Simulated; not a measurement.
The numbers below are computed, except where a source is named.
Isoelectronic series with 44 electrons, each ion in its NIST ground configuration. Code: a radial shooting solver on a logarithmic mesh with Libxc functionals. Model: scalar-relativistic Kohn-Sham, r2SCAN, spin-unpolarised, spherical densities, finite nucleus; meta-GGA in the generalised Kohn-Sham scheme; Fermi nuclear charge, rms radius of each element as measured or else 0.836 A^(1/3) + 0.57 fm. Total energies (hartree) and orbital eigenvalues (hartree):

Ru: configuration [Kr] 4d7 5s1; E (hartree) -4531.29611; 4d -0.19370; 4p -1.75786; 4s -2.88688; 3d -10.14463
Pd2+: configuration [Kr] 4d8; E (hartree) -5045.39307; 4d -1.00934; 4p -2.85715; 4s -4.15144; 3d -13.01580
Cd4+: configuration [Kr] 4d8; E (hartree) -5590.94109; 4d -2.31023; 4p -4.48583; 4s -5.97107; 3d -16.62582
Sn6+: configuration [Kr] 4d8; E (hartree) -6168.08396; 4d -3.93371; 4p -6.44496; 4s -8.13849; 3d -20.76498
Te8+: configuration [Kr] 4d8; E (hartree) -6777.05749; 4d -5.85148; 4p -8.70469; 4s -10.62290; 3d -25.40066
Xe10+: configuration [Kr] 4d8; E (hartree) -7418.17081; 4d -8.04992; 4p -11.25191; 4s -13.41160; 3d -30.51713
Ba12+: configuration [Kr] 4d8; E (hartree) -8091.7662; 4d -10.52136; 4p -14.07990; 4s -16.49902; 3d -36.10545
Ce14+: configuration [Kr] 4d8; E (hartree) -8798.2302; 4d -13.26102; 4p -17.18502; 4s -19.88311; 3d -42.16008
Nd16+: configuration [Kr] 4d8; E (hartree) -9537.9810; 4d -16.26579; 4p -20.56538; 4s -23.56395; 3d -48.67744
Sm18+: configuration [Kr] 4d8; E (hartree) -10311.4402; 4d -19.53359; 4p -24.22016; 4s -27.54285; 3d -55.65516
Gd20+: configuration [Kr] 4d8; E (hartree) -11119.1413; 4d -23.06300; 4p -28.14921; 4s -31.82234; 3d -63.09166
Dy22+: configuration [Kr] 4d8; E (hartree) -11961.5936; 4d -26.85308; 4p -32.35295; 4s -36.40559; 3d -70.98595
Er24+: configuration [Kr] 4d8; E (hartree) -12839.3725; 4d -30.90322; 4p -36.83215; 4s -41.29654; 3d -79.33747
Yb26+: configuration [Kr] 4d8; E (hartree) -13753.0565; 4d -35.21311; 4p -41.58792; 4s -46.49960; 3d -88.14599
Hf28+: configuration [Kr] 4d8; E (hartree) -14703.3175; 4d -39.78261; 4p -46.62161; 4s -52.01999; 3d -97.41153
W30+: configuration [Kr] 4d8; E (hartree) -15690.8537; 4d -44.61175; 4p -51.93478; 4s -57.86342; 3d -107.1343
Os32+: configuration [Kr] 4d8; E (hartree) -16716.3755; 4d -49.70071; 4p -57.52920; 4s -64.03605; 3d -117.3147
Pt34+: configuration [Kr] 4d8; E (hartree) -17780.7376; 4d -55.04976; 4p -63.40682; 4s -70.54502; 3d -127.9533
Hg36+: configuration [Kr] 4d8; E (hartree) -18884.7439; 4d -60.65928; 4p -69.56973; 4s -77.39769; 3d -139.0508
Pb38+: configuration [Kr] 4d8; E (hartree) -20029.3439; 4d -66.52972; 4p -76.02020; 4s -84.60244; 3d -150.6078
Po40+: configuration [Kr] 4d8; E (hartree) -21215.4807; 4d -72.66164; 4p -82.76065; 4s -92.16806; 3d -162.6254
Rn42+: configuration [Kr] 4d8; E (hartree) -22444.0922; 4d -79.05564; 4p -89.79366; 4s -100.1038; 3d -175.1044
Ra44+: configuration [Kr] 4d8; E (hartree) -23716.7269; 4d -85.71233; 4p -97.12184; 4s -108.4220; 3d -188.0458

Timing: 23 timed runs behind this took 0.11 to 0.14 s of wall time each (median 0.12 s), on one thread (processor not recorded).
